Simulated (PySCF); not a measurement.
Checking a proposed structure

A compound C8H8F2 gives the data below (simulated from a calculation) and was assigned the structure `CC(F)(F)c1ccccc1`.

¹³C{¹H} NMR (computed): δ 139.3 (C), 135.8 (CH, 2C), 134.5 (CH, 2C), 133.1 (CH), 124.6 (CH), 47.0 (CH2).

¹H NMR (400 MHz, computed): δ 7.69 (m, 2H), 7.63 (m, 1H), 7.61 (m, 2H), 5.94 (m, 1H), 3.12 (m, 2H).

How the numbers were obtained: PBE0/pcSseg-1 with gauge-including orbitals, geometry from GFN2-xTB, in PySCF 2.14.0 with density-fitted response routines (one averaged value for each set of equivalent atoms, no relativistic terms, no solvent model, single conformer).

Scale: TMS for ¹H (σ = 31.72 ppm), ¹³C (σ = 186.93 ppm) (reference shieldings calculated alike).

Q: Compare with the shifts computed for the proposed structure, pairing carbons in order of shift.

A: Atom-mapped SMILES (the numbers label the heavy atoms): `[CH3:1][C:2]([F:3])([F:4])[c:5]1[cH:6][cH:7][cH:8][cH:9][cH:10]1`. Hydrogens are named by the atom that carries them.

```tsv
atom	computed for proposal	given list	difference
C5	146.5	139.3	+7.2
C8	134.7	135.8	-1.1
C7	133.9	135.8	-1.9
C9	133.9	134.5	-0.6
C6	130.4	134.5	-4.1
C10	130.4	133.1	-2.7
C2	129.1	124.6	+4.5
C1	32.4	47.0	-14.6
```

The rms difference is 6.3 ppm and the largest -14.6 ppm at C1 (methyl carbon). The carbon types in order of shift don't match either: C, CH, CH, CH, CH, CH, C, CH3 for the proposal against C, CH, CH, CH, CH, CH, CH, CH2 in the data. The proposal doesn't fit.

Q: Which isomer fits?

A: `C1(CC(F)F)=CC=CC=C1`.

1. Carbon types of the structure: 1 × C, 6 × CH, 1 × CH2, which accounts for all hydrogens.
2. δC 139.3: substituted aromatic carbon.
3. δC 135.8, 134.5, 133.1: aromatic CH; the aromatic region.
4. δC 124.6: sp3 CH bonded to 2 F; 2 electronegative neighbours deshield it.
5. δH 7.69, 7.63, 7.61: hydrogen on an aromatic CH; aromatic region.

Other isomers checked: FC(F)C1=CC2(C=C1)CC2 (rms 51.9 ppm); C[C@@]12C=C(F)[C@@H](C=C1F)C2 (rms 53.8 ppm).

The shifts were computed for this structure.

Splittings by ¹⁹F in the carbon and heteronuclear signals aren't shown, as no couplings were computed. Shifts are as computed. Against solution values, carbons near 30 ppm lie about +3 ppm off and those near 130 ppm about +5 ppm. Of 1211 compounds with measured shifts, 218 miss one by over three times the rms of a fit or turn the order of signals round; such compounds aren't used in these exercises. No couplings were computed; multiplicities are counted from neighbouring protons, with m where these are inequivalent, close in shift, in a saturated or five-membered ring or joined by F or P, and br s for small geminal =CH2 splittings.

Cost: 4 timed runs behind this (PBE0/pcSseg-1 NMR shielding; inputs of 18 atoms) needed 35 to 76 s of wall time each, on one thread of Arm Neoverse N1 (where recorded). Some hosts were shared with other jobs, which can slow a run.
